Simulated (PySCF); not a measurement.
Precursor series W Cl-CH3. All species are isolated molecules in the gas phase. One relaxed conformer stands for each flexible species; it need not be the lowest.

The LUMO from two functionals at the same geometries (PBE-D3(BJ)/def2-SVP), both in PySCF: PBE-D3(BJ)/def2-TZVP and TPSSh-D3(BJ)/def2-TZVP. 

```
species                                     TPSSh-D3(BJ)/def2-TZVP (eV)
------------------------------------------  ---------------------------
0 of 6 Cl replaced by CH3 ([W(Cl)6])                              -5.63
1 of 6 Cl replaced by CH3                                         -5.29
2 of 6 Cl replaced by CH3 ([W(Cl)4(CH3)2])                        -4.90
3 of 6 Cl replaced by CH3                                         -4.18
5 of 6 Cl replaced by CH3 ([W(Cl)(CH3)5])                         -3.24
6 of 6 Cl replaced by CH3 ([W(CH3)6])                             -2.46
```

Task: What does PBE-D3(BJ)/def2-TZVP give for each?

Result: 
- 0 of 6 Cl replaced by CH3 ([W(Cl)6]): -5.74
- 1 of 6 Cl replaced by CH3: -5.47
- 2 of 6 Cl replaced by CH3 ([W(Cl)4(CH3)2]): -5.16
- 3 of 6 Cl replaced by CH3: -4.50
- 5 of 6 Cl replaced by CH3 ([W(Cl)(CH3)5]): -3.67
- 6 of 6 Cl replaced by CH3 ([W(CH3)6]): -2.89
Over these rows, drawn at random from the members with no instability flagged (it was tested for open shells, ions and some series alone), PBE minus TPSSh-D3(BJ): mean -0.29 eV, from -0.44 eV to -0.11 eV.
